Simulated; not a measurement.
Fm III, configuration [Rn] 5f10 7s2 (not the ground configuration).

All-electron calculation, scalar-relativistic Kohn-Sham, r2SCAN, spin-polarised, spherical densities, finite nucleus; open shells are filled with parallel spins first (spin-orbit coupling, left out, can overturn this in heavy ions); meta-GGA in the generalised Kohn-Sham scheme; Fermi nuclear charge, rms radius 5.89 fm (estimated from 0.836 A^(1/3) + 0.57 fm). Program: a radial shooting solver on a logarithmic mesh with Libxc functionals.

Energy parts (hartree):
| part | energy |
|---|---|
| total | -34695.6603 |
| kinetic | 42396.0481 |
| electron-nucleus | -89201.1453 |
| Hartree | 12658.8079 |
| exchange-correlation | -549.3710 |

Orbitals (lengths in bohr, moments of r in powers of bohr; <r^-3> diverges for s and p1/2; r(90%) holds 90 % of the orbital's charge):
1s up: occ. 1; eigenvalue (hartree) -5245.621; r(90%) 0.0225
1s down: occ. 1; eigenvalue (hartree) -5245.622; r(90%) 0.0225
2s up: occ. 1; eigenvalue (hartree) -1015.981; r(90%) 0.0790
2s down: occ. 1; eigenvalue (hartree) -1015.981; r(90%) 0.0790
2p up: occ. 3; eigenvalue (hartree) -816.7780; r(90%) 0.0789; <r^-3> 68370
2p down: occ. 3; eigenvalue (hartree) -816.7776; r(90%) 0.0789; <r^-3> 68370
3s up: occ. 1; eigenvalue (hartree) -264.6198; r(90%) 0.191
3s down: occ. 1; eigenvalue (hartree) -264.5868; r(90%) 0.191
3p up: occ. 3; eigenvalue (hartree) -210.2117; r(90%) 0.204; <r^-3> 17180
3p down: occ. 3; eigenvalue (hartree) -210.1764; r(90%) 0.204; <r^-3> 17180
3d up: occ. 5; eigenvalue (hartree) -168.8320; r(90%) 0.193; <r^-3> 1749
3d down: occ. 5; eigenvalue (hartree) -168.8049; r(90%) 0.193; <r^-3> 1749
4s up: occ. 1; eigenvalue (hartree) -71.69402; r(90%) 0.399
4s down: occ. 1; eigenvalue (hartree) -71.67934; r(90%) 0.399
4p up: occ. 3; eigenvalue (hartree) -53.93355; r(90%) 0.439; <r^-3> 4725
4p down: occ. 3; eigenvalue (hartree) -53.92506; r(90%) 0.439; <r^-3> 4721
4d up: occ. 5; eigenvalue (hartree) -38.08804; r(90%) 0.464; <r^-3> 446.3
4d down: occ. 5; eigenvalue (hartree) -38.07670; r(90%) 0.464; <r^-3> 446.0
4f up: occ. 7; eigenvalue (hartree) -22.09643; r(90%) 0.467; <r^-3> 102.7
4f down: occ. 7; eigenvalue (hartree) -22.06993; r(90%) 0.467; <r^-3> 102.6
5s up: occ. 1; eigenvalue (hartree) -17.37587; r(90%) 0.801
5s down: occ. 1; eigenvalue (hartree) -17.28882; r(90%) 0.799
5p up: occ. 3; eigenvalue (hartree) -11.72292; r(90%) 0.913; <r^-3> 1201
5p down: occ. 3; eigenvalue (hartree) -11.60373; r(90%) 0.911; <r^-3> 1212
5d up: occ. 5; eigenvalue (hartree) -6.27980; r(90%) 1.07; <r^-3> 96.49
5d down: occ. 5; eigenvalue (hartree) -6.14143; r(90%) 1.07; <r^-3> 97.24
5f up: occ. 7; eigenvalue (hartree) -1.26557; r(90%) 1.60; <r^-3> 12.77
5f down: occ. 3; eigenvalue (hartree) -1.13830; r(90%) 1.64; <r^-3> 12.51
6s up: occ. 1; eigenvalue (hartree) -3.26920; r(90%) 1.74
6s down: occ. 1; eigenvalue (hartree) -3.17142; r(90%) 1.75
6p up: occ. 3; eigenvalue (hartree) -1.86393; r(90%) 2.17; <r^-3> 205.1
6p down: occ. 3; eigenvalue (hartree) -1.80280; r(90%) 2.21; <r^-3> 196.1
6d up: occ. 0; eigenvalue (hartree) -0.68014; r(90%) 3.41; <r^-3> 8.641
6d down: occ. 0; eigenvalue (hartree) -0.65555; r(90%) 3.50; <r^-3> 8.042
7s up: occ. 1; eigenvalue (hartree) -0.71658; r(90%) 4.23
7s down: occ. 1; eigenvalue (hartree) -0.70474; r(90%) 4.28
7p up: occ. 0; eigenvalue (hartree) -0.44745; r(90%) 5.19; <r^-3> 31.14
7p down: occ. 0; eigenvalue (hartree) -0.44117; r(90%) 5.27; <r^-3> 30.26

The highest occupied level is 7s down at -19.177 eV. The density falls to 0.001 e/bohr^3 at r = 4.41 bohr. The spin density at the nucleus is 1.9 e/bohr^3 (1s 0.1, 2s -2.1, 3s -36.9, 4s 47.5, 5s -128.9, 6s 107.6, 7s 14.7). Summed over all electrons, <r^2> = 65.22 bohr^2, which gives a Langevin (diamagnetic) susceptibility term of -51.7 x 10^-6 cm^3/mol. The electron density at the nucleus is 1.368e+07 e/bohr^3 (large components only).

Run time: the run behind this needed 0.42 s of wall time on one thread of Arm Neoverse N1. The host was shared with other jobs, which can slow a run.
